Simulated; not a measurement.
InCl2(vinyl) (C2H3Cl2In), relaxed as a singlet with RKS r2SCAN-D4/def2-SVP, starting from the GFN2-xTB geometry. Force threshold 0.02 eV/Å.

In the def2 sets In takes a core potential; there is no spin–orbit coupling.

Start:

```xyz
8

In   -1.275    0.669    0.525
Cl   -2.093    0.325    2.664
Cl   -2.908    1.466   -0.909
C     0.834    0.240   -0.083
C     1.191   -0.914   -0.607
H     1.538    1.043    0.084
H     0.495   -1.723   -0.777
H     2.218   -1.105   -0.896
```

```tsv
step	energy (eV)	largest force component (eV/Å)	SCF passes
1	-32333.4414	1.647	19
2	-32333.5288	0.405	19
3	-32333.5384	0.096	20
4 (rejected)	-32333.5379	0.137	20
5	-32333.5401	0.043	20
6	-32333.5421	0.018	20
7	-32333.5432	0.053	19
8	-32333.5437	0.346	18
9	-32333.5486	0.208	21
10	-32333.5571	0.038	19
11	-32333.5714	0.217	19
12	-32333.5798	0.511	19
13	-32333.6156	0.098	18
14	-32333.6256	0.096	19
15	-32333.6366	0.186	18
16 (rejected)	-32333.6336	0.327	18
17	-32333.6462	0.161	20
18	-32333.6499	0.119	19
19	-32333.6505	0.119	20
20	-32333.6523	0.026	20
21	-32333.6524	0.012	22
```

Force components are those of the run's own axes.

End:

| atom | x (Å) | y (Å) | z (Å) |
| --- | --- | --- | --- |
| In1 | -1.168 | 0.565 | 0.695 |
| Cl2 | -2.012 | 1.602 | 2.621 |
| Cl3 | -2.800 | 0.186 | -0.958 |
| C4 | 0.825 | -0.051 | 0.285 |
| C5 | 1.099 | -0.636 | -0.888 |
| H6 | 1.610 | 0.113 | 1.033 |
| H7 | 0.331 | -0.811 | -1.652 |
| H8 | 2.116 | -0.968 | -1.137 |

By distances, no bond broke or formed. The bond that changes most is In1–C4, from 2.24 to 2.13 Å (atoms count from 1).

The force fell under the threshold at step 6, but the optimiser went on and released 0.110 eV more. No frequencies were taken in this run, so the end may be a saddle point.

It took 36 s on 2 threads of AMD EPYC 7R13 on a shared host.
